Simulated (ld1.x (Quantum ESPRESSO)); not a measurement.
**nitrogen PAW: all-electron and pseudo phase curves**

```json
{"Element": "N", "Generator": "ld1.x (Quantum ESPRESSO) 7.5", "Type": "PAW", "Functional": "PBEsol", "Relativity": "non-relativistic", "Frozen core": "[He]", "Valence charge": "5", "Reference configuration": "2s2 2p2 (charge +1)", "Partial waves": "2s (bound): rcut 0.60, rcutus 0.80 bohr; 2s channel at 1.9 Ry: rcut 0.60, rcutus 0.80 bohr; 2p (bound): rcut 1.00, rcutus 1.20 bohr; 2p channel at -1.05 Ry: rcut 1.00, rcutus 1.20 bohr", "Local potential": "all-electron potential smoothed inside 0.90 bohr (lloc = -1)", "Core correction": "a·sin(br)/r model core inside 0.40 bohr", "Augmentation charge": "PSQ, inside the norm-conserving radii"}
```

The phase is arctan(r·u′/u) with u = r·R(r), unwrapped; energies in Ry, scanned from -4 to 5 Ry. A pole is an energy at which the radial function vanishes at the test radius. The pseudo phase is shifted by a multiple of π to meet the all-electron one at the reference energy, and phase errors are pseudo minus all-electron; the curves can meet again beyond the range given. Levels narrower than the energy grid can be missing from the lists of poles.

| channel | radius (bohr) | reference energy (Ry) | poles, all-electron | poles, pseudo | unbroken range about the reference energy with phases within 0.05 rad | phase error 1 Ry above the reference energy (rad) |
| --- | --- | --- | --- | --- | --- | --- |
| s | 1.30 | -2.37 | 2.05 | 2.05 | the whole range | -0.000 |
| p | 1.30 | -1.51 | 1.67 | 1.68 | the whole range | +0.000 |

Phases in the p channel:

```tsv
E (Ry)	all-electron	pseudo
-4.00	0.957	0.957
-3.76	0.910	0.910
-3.52	0.853	0.853
-3.28	0.783	0.783
-3.04	0.695	0.695
-2.80	0.584	0.584
-2.56	0.442	0.442
-2.32	0.262	0.262
-2.08	0.044	0.044
-1.84	-0.201	-0.201
-1.60	-0.448	-0.448
-1.36	-0.671	-0.671
-1.12	-0.856	-0.856
-0.88	-1.003	-1.003
-0.64	-1.118	-1.118
-0.40	-1.210	-1.210
-0.16	-1.283	-1.283
0.08	-1.343	-1.343
0.32	-1.393	-1.393
0.56	-1.435	-1.435
0.80	-1.471	-1.471
1.04	-1.503	-1.503
1.28	-1.531	-1.531
1.52	-1.556	-1.556
1.76	-1.579	-1.579
2.00	-1.600	-1.599
2.24	-1.620	-1.619
2.48	-1.638	-1.637
2.72	-1.656	-1.654
2.96	-1.672	-1.671
3.20	-1.689	-1.687
3.44	-1.705	-1.702
3.68	-1.720	-1.718
3.92	-1.736	-1.733
4.16	-1.752	-1.748
4.40	-1.768	-1.763
4.64	-1.784	-1.778
4.88	-1.801	-1.794
```

Timing: the calculation behind this took 1.3 s of wall time on one thread (processor not recorded).
